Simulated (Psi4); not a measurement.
sodium atom (Na), doublet.

Input for Psi4:
```
memory 2 GB

molecule mol {
0 2
Na    0.000000    0.000000    0.000000
}

set {
  basis def2-svp
  reference uhf
}

energy('scf')
print_variables()
```

Task: Predict the <S^2> from HF/def2-SVP run with Psi4.

Result: 0.750

Task: Estimate the number of basis functions that HF/def2-SVP returns for this input.

Result: 15

Task: What total energy does HF/def2-SVP give?

Result: -161.7926 Eh

These values belong to the state on which the SCF converged, which isn't shown to be the lowest.
